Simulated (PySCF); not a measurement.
Ionisation energy of Am⁷⁴⁺ by level of theory

Am⁷⁴⁺ [Ar] 3d3 (4F) → Am⁷⁵⁺ [Ar] 3d2 (3F), as a difference of total energies. Computed with PySCF 2.14 in an uncontracted even-tempered set (17 s from 25 bohr⁻², ratio 2.5; 13 p from 32 bohr⁻², ratio 2.5; 7 d from 32 bohr⁻², ratio 2.5; 4 f from 120 bohr⁻², ratio 2.7; 3 g from 170 bohr⁻², ratio 2.7), with the spin-free X2C one-electron Hamiltonian (Gaussian nucleus). Correlated levels: outer shells: [Ne] frozen; virtual orbitals above 40 to 60 times the deepest correlated orbital energy dropped. The calculations carry no spin-orbit coupling.

```
                method  ionisation energy (eV)
                   UHF                  9446.4
                   LDA                  9443.2
                   PBE                  9444.0
                  PBE0                  9445.0
                r2SCAN                  9447.4
                  TPSS                  9441.3
                 M06-L                  9450.1
    MP2 (outer shells)                  9446.4
SCS-MP2 (outer shells)                  9446.1
```

Spin-orbit coupling is strong in these open shells (close to jj coupling). The scalar numbers leave it out and a first-order estimate fails, so it can dominate the gap to the real levels.

Breit and QED terms and the two-electron picture change are absent.

For comparison: 9560 ± 90 eV (theoretical estimate listed by NIST; NIST Atomic Spectra Database, ionization energies).
